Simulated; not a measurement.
The mean radii <r> (bohr) of the occupied orbitals of an atom or ion are listed with their occupations. Method: non-relativistic Kohn-Sham, PBE, spin-polarised, spherical densities, point nucleus; computed with a radial shooting solver on a logarithmic mesh with Libxc functionals.

orbital  occ.      <r>
1s down     1  0.01662
1s up       1  0.01662
2s up       1  0.06958
2s down     1  0.06958
2p up       3  0.05869
2p down     3  0.05868
3s up       1   0.1723
3s down     1   0.1722
3p up       3   0.1634
3p down     3   0.1633
3d up       5   0.1417
3d down     5   0.1415
4s up       1   0.3494
4s down     1   0.3499
4p up       3   0.3461
4p down     3   0.3466
4d up       5   0.3357
4d down     5   0.3364
4f up       4   0.3086

Name the element and its charge. Open shells, if any, are filled with parallel spins first.

Answer. Z = 91, protactinium, charge +41: Pa41+ in [Kr] 4d10 4f4. The 1s radius gives Z: for a bare nucleus <r> = 1.5/Z, 0.01648 bohr for Z = 91, and screening makes it slightly larger (0.01662 here). The occupations add up to 50, and the charge is Z minus that.

Timing: the run behind this took 0.18 s of wall time on one thread (processor not recorded).
